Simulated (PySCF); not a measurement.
Method: PBE-D3(BJ)/def2-TZVPD // PBE0-D3(BJ)/def2-TZVPD (PySCF 2.14.0). Isolated molecules, 0 K electronic values unless said otherwise. 

Reference species (SMILES): `B[BH-]` (charge -1, multiplicity 3).

The highest occupied spin orbital is 1.88 eV.

Changed species: `[BH-]F` (X = fluoro, multiplicity 3; the reference has X = boryl, multiplicity 3).

Question: What does the change do to the highest occupied spin orbital?

Answer: the highest occupied spin orbital increases by 1.45 eV, to 3.33 eV. In both anions this level lies above zero: the electron is not bound at this level of theory and is held only by the finite basis. Both values and the shift are therefore specific to def2-TZVPD, would change with more diffuse functions, and are not detachment energies.
